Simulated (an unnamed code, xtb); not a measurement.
**A geometry optimisation of CHF3Ge with r2SCAN-D4/def2-SVP**

The starting geometry of this gas-phase singlet has its atoms placed at random.

```yaml
atoms:
  - { symbol: C, position_ang: [-0.5881, -0.2739, -0.6412] }
  - { symbol: F, position_ang: [0.3213, 0.7850, -1.7251] }
  - { symbol: F, position_ang: [-1.5369, 1.4037, -0.3049] }
  - { symbol: F, position_ang: [-0.2240, 1.0852, -0.6832] }
  - { symbol: Ge, position_ang: [-0.9677, 1.0559, 1.0850] }
  - { symbol: H, position_ang: [-0.0704, 0.0140, 2.0238] }
```

Question: Guess where an optimisation with r2SCAN-D4/def2-SVP ends from this start.

Answer: It ends as a structure given below by its coordinates. Distances that change by over a tenth: F3–Ge5 (1.54 → 1.75 Å), Ge5–H6 (1.66 → 1.99 Å). Contacts that open: C1–F4 (1.41 → 1.74 Å), C1–Ge5 (2.21 → 2.64 Å), F2–F4 (1.21 → 2.34 Å). Contacts that close: C1–F2 (1.77 → 1.31 Å), C1–H6 (2.73 → 1.20 Å).

The energy falls by 26.38 eV over 45 steps:

```json
{"step": "1", "E − E(last) (eV)": "26.383"}
{"step": "6", "E − E(last) (eV)": "7.391"}
{"step": "11", "E − E(last) (eV)": "5.307"}
{"step": "16", "E − E(last) (eV)": "1.019"}
{"step": "21", "E − E(last) (eV)": "0.803"}
{"step": "25", "E − E(last) (eV)": "0.782"}
{"step": "30", "E − E(last) (eV)": "0.754"}
{"step": "35", "E − E(last) (eV)": "0.201"}
{"step": "40", "E − E(last) (eV)": "0.002"}
{"step": "45", "E − E(last) (eV)": "0.000"}
```

Final geometry (Å):

```xyz
6

C    -0.1874   -0.0037   -1.0200
F     1.1227   -0.0420   -0.9670
F    -2.3894    1.3830    1.1151
F    -0.4172    1.6874   -0.6623
Ge   -0.6441    1.3445    1.2050
H    -0.5504   -0.2994    0.0835
```

From the same start GFN2-xTB ends elsewhere, at `[F][Ge][CH](F)F`.

From so rough a start the end depends on the optimiser's path, so another program may land elsewhere. The end wasn't checked by frequencies. Run with the unnamed code, 82 s on 1 thread of Intel(R) Xeon(R) 6975P-C (Granite Rapids), with other jobs on the host.
